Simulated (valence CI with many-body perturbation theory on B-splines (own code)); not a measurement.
# Rf⁸⁹⁺: calculated level list

Computed by relativistic CI+MBPT: five valence electrons over a frozen Dirac-Fock core [Ne], a basis of 9 s, 9 p, 8 d, 6 f, 3 g, 1 h functions for each j, with the one-electron correlation potential Σ1, the two-electron term Σ2, the three-electron term Σ3, Breit, model QED; selected CI, second order for the rest (own B-spline code, finite nucleus).

No measured spectrum was set against this ion. As an estimate, large intervals hold to a few tenths of a per cent, small ones and those within an open d or f shell to about a per cent. Among the levels kept, up to 620 cm⁻¹ of a level comes from second order outside the variational space, and about a tenth of that is noise between levels of different J, which matters for small intervals.

Levels 46 to 53 of 53, with energies above the lowest level, (3s^2 3p1/2^2 3p3/2) J=3/2. "Leading %" is the weight of the configuration and term that name the level; weights of strongly mixed levels are sums over their largest components and can fall short. In the jj column 3d3/2^4 stands for four electrons in 3d with j = 3/2. Lifetimes count E1, E2, E3, M1 and M2 decay at the calculated energies, and are blank where another channel may lead or the interval is too uncertain; long ones can be off by a factor of two.

```tsv
No.	Configuration	Term	J	E (× 10³ cm⁻¹)	Leading %	Lifetime	Second component	Leading jj
46	3s 3p3 3d	2P°	3/2	24849	25	80.2 fs	10 % 3s 3p3 3d 4P°	3s 3p1/2^2 3p3/2 3d5/2 (76 %)
47	3s2 3p 3d2	2F°	5/2	24869	12	130 fs	11 % 3s2 3p 3d2 4G°	3s^2 3p1/2 3d3/2 3d5/2 (56 %)
48	3s2 3p 3d2	4D°	3/2	24892	43	260 fs	18 % 3s2 3p 3d2 2D°	3s^2 3p1/2 3d3/2 3d5/2 (96 %)
49	3s2 3p 3d2	2H°	9/2	24923	56	498 fs	31 % 3s2 3p 3d2 2G°	3s^2 3p1/2 3d3/2 3d5/2 (99 %)
50	3s2 3p 3d2	4P°	1/2	24944	40	407 fs	24 % 3s2 3p 3d2 4D°	3s^2 3p1/2 3d3/2 3d5/2 (83 %)
51	3s2 3p 3d2	4D°	5/2	25474	13	7.17 fs	13 % 3s2 3p 3d2 4F°	3s^2 3p1/2 3d3/2 3d5/2 (67 %)
52	3s2 3p 3d2	2F°	7/2	25484	40	8.30 fs	23 % 3s2 3p 3d2 2G°	3s^2 3p1/2 3d3/2 3d5/2 (80 %)
53	3s2 3p 3d2	2P°	3/2	25582	22	7.20 fs	16 % 3s2 3p 3d2 4D°	3s^2 3p1/2 3d3/2 3d5/2 (74 %)
```

The calculation behind this took 2.8 min of wall time on one thread of AMD EPYC 9R14 (Zen 4). The host was shared with other jobs, which can slow a run.
